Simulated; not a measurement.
The numbers below are computed, except where a source is named.
Tb, 65 electrons, occupied as [Xe] 4f9 6s1.75 5f0.25 (fractional occupations, a model configuration).

Level of theory: Dirac Kohn-Sham, LDA (Slater exchange, Perdew-Wang correlation), spin-unpolarised, spherical densities, point nucleus; open shells are shared between the two j in proportion to 2j + 1 (a radial shooting solver on a logarithmic mesh with Libxc functionals).

Energy parts (hartree):
part                       energy
total                 -11711.0914
kinetic                12806.7327
electron-nucleus      -28836.0100
Hartree                 4567.5731
exchange-correlation    -249.3871

Orbitals (lengths in bohr, moments of r in powers of bohr; r(max) is where P^2 peaks):
orbital      occ.  eigenvalue (hartree)      <r>   r(max)    <1/r>      <r^2>  small-component weight
1s1/2           2             -1902.104  0.02152  0.01365    73.06  0.0006323                5.87e-02
2s1/2           2             -315.2255  0.09101  0.07772    17.47   0.009840                1.30e-02
2p1/2           2             -299.6610  0.07592  0.05860    17.45   0.007129                1.31e-02
2p3/2           4             -272.2553  0.08287  0.06453    15.35   0.008359                1.21e-02
3s1/2           2             -69.93133   0.2392   0.2202    6.370    0.06552                4.13e-03
3p1/2           2             -63.15185   0.2288   0.2074    6.289    0.06089                4.08e-03
3p3/2           4             -57.49665   0.2420   0.2199    5.755    0.06792                3.80e-03
3d3/2           4             -45.78036   0.2142   0.1742    5.638    0.05399                3.69e-03
3d5/2           6             -44.54536   0.2183   0.1778    5.506    0.05595                3.61e-03
4s1/2           2             -13.86828   0.5417   0.5052    2.666     0.3316                1.32e-03
4p1/2           2             -11.21343   0.5528   0.5087    2.560     0.3482                1.24e-03
4p3/2           4              -9.94766   0.5833   0.5356    2.375     0.3874                1.14e-03
4d3/2           4              -5.56944   0.6179   0.5419    2.155     0.4437                9.72e-04
4d5/2           6              -5.34085   0.6287   0.5507    2.109     0.4593                9.45e-04
4f5/2     3.85714              -0.18326   0.8965   0.5518    1.520      1.117                5.37e-04
4f7/2     5.14286              -0.15434   0.9183   0.5572    1.495      1.188                5.24e-04
5s1/2           2              -1.79595    1.327    1.181    1.006      1.984                2.72e-04
5p1/2           2              -1.08047    1.501    1.291   0.8801      2.569                2.12e-04
5p3/2           4              -0.91785    1.609    1.375   0.8129      2.955                1.85e-04
5f5/2    0.107143              -0.00672    39.50    38.28  0.02675       1640                1.65e-07
5f7/2    0.142857              -0.00672    39.50    38.28  0.02675       1640                1.65e-07
6s1/2        1.75              -0.17983    3.995    3.402   0.3146      18.10                2.91e-05

The highest occupied level is 5f7/2 at -0.183 eV. The density falls to 0.001 e/bohr^3 at r = 5.00 bohr. Summed over all electrons, <r^2> = 481.7 bohr^2, which gives a Langevin (diamagnetic) susceptibility term of -381 x 10^-6 cm^3/mol.

Run on one thread of a shared host, so times are rough (Arm Neoverse N1): 0.33 s of CPU time, 0.33 s wall, 19 iterations on 2728 mesh points.
